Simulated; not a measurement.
The roentgenium anion Rg- inside a hard spherical wall (all orbitals vanish at R), configuration held at [Rn] 5f14 6d10 7s2 and not refilled when levels cross. Method: scalar-relativistic Kohn-Sham, r2SCAN, spin-unpolarised, spherical densities, finite nucleus; meta-GGA in the generalised Kohn-Sham scheme; Fermi nuclear charge, rms radius 6.05 fm (estimated from 0.836 A^(1/3) + 0.57 fm); computed with a radial shooting solver on a logarithmic mesh with Libxc functionals. Eigenvalues in eV, with the zero of energy where the potential of the charges vanishes at infinity; a dash marks a level that is unbound or too diffuse for the functional's potential to be trusted. A positive occupied level is held by the wall or, in an anion where self-interaction has pushed it up, behind a barrier. The pressure on the wall is -dE/dV.

R (bohr)  E (hartree)  kinetic (hartree)    e(5f)    e(6p)   e(7s)   e(6d)  e(7p, empty)  e(7d, empty)  pressure (GPa)
15        -45787.2450          60120.619  -56.518  -49.807  -1.556   0.939         3.633         4.446        0.000106
10        -45787.2443          60120.624  -56.443  -49.733  -1.500   1.005         4.925         7.607          0.0144
8         -45787.2403          60120.655  -56.203  -49.497  -1.317   1.218         5.918        10.651           0.178
5         -45787.0922          60121.553  -52.896  -46.327   1.441   4.029        12.125        25.513            18.8
3.5       -45785.9104          60127.207  -41.659  -36.214  13.052  13.652        31.935        60.186             407
3         -45784.1456          60134.899  -31.752  -27.764  25.995  22.822        52.447        90.783            1420
2         -45762.8000          60221.252   23.947   22.268  135.74  87.097        204.83        283.62           34700
1.5       -45691.0153          60486.332   117.58   134.35  398.20  234.65        526.09        649.41          306000

Time and hardware: 8 timed runs behind this took 0.2 to 0.26 s of wall time each (median 0.21 s), on one thread (processor not recorded).
